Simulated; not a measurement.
Reactions of CH4FNOSi, SMILES `O[SiH2]N=CF`.

Program: an electronic-structure code. Geometries: PBE0-D4/def2-TZVP. ΔE: electronic, gas phase. CCSD(T)/CBS adds triple-zeta CCSD(T) − MP2 to the extrapolated MP2 energy (def2 sets, frozen cores). This one scheme is used for every species, atoms too. Double bonds are as drawn, so ΔE can hold a change between cis and trans. Open shells (•) are unrestricted, without spin–orbit coupling. Spin–orbit coupling would lower the free atoms: a little for C, F, O, Si. def2 core potentials past Kr. Bonds to Te are less sure, by a few kJ/mol each and by 10 to 20 or more in all where they break to atoms, as the def2 sets lack core-valence functions. Each species was taken in one conformer, which may not be the lowest.

Order these by ΔE at CCSD(T)/CBS, lowest first. (Estimate.)
A. `O[SiH2]/N=C/F` + CH₄ → `C[SiH2]/N=C/F` + H₂O
B. `O[SiH2]/N=C/F` → `NC1(F)O[SiH2]1`
C. `O[SiH2]/N=C/F` + `O[SiH](Cl)Cl` → `O[SiH2][Si](O)(Cl)Cl` + `N=CF`
D. `O[SiH2]/N=C/F` + H₂Te → `O[SiH2][TeH]` + `N=CF`
E. `O[SiH2]/N=C/F` + `C=C(F)CF` → `C=C(F)[SiH2]O` + `F/C=N\CF`
F. `O[SiH2]/N=C/F` + `C=N[SiH2]C` → `C=N[SiH2][SiH2]O` + `C/N=C\F`
G. `O[SiH2]/N=C/F` + H–F → `F/C=N/[SiH2]F` + H₂O
H. `O[SiH2]/N=C/F` → C• + F• + 4 H• + N• + O• + Si•

G (-45.0 kJ/mol), D (-1.7 kJ/mol), C (+73.6 kJ/mol), E (+91.6 kJ/mol), A (+100.7 kJ/mol), F (+139.5 kJ/mol), B (+197.5 kJ/mol), H (+3443.3 kJ/mol).

Largest T1 diagnostic: 0.014, for `NC1(F)O[SiH2]1`.

Wall-clock times of runs on species here (2 to 12 atoms): PBE0-D4/def2-TZVP relaxation (18 runs), 0.76 to 84 s each on 2 to 4 threads, plus one NVIDIA H100 GPU for one of the runs; PBE0-D4/def2-TZVP vibrational analysis (15 runs), 0.8 s to 3.3 min each on 2 to 4 threads. They ran on various AMD EPYC, Arm Neoverse and Intel Xeon processors (where recorded). Some hosts and some GPUs were shared with other jobs. The program was a development build.
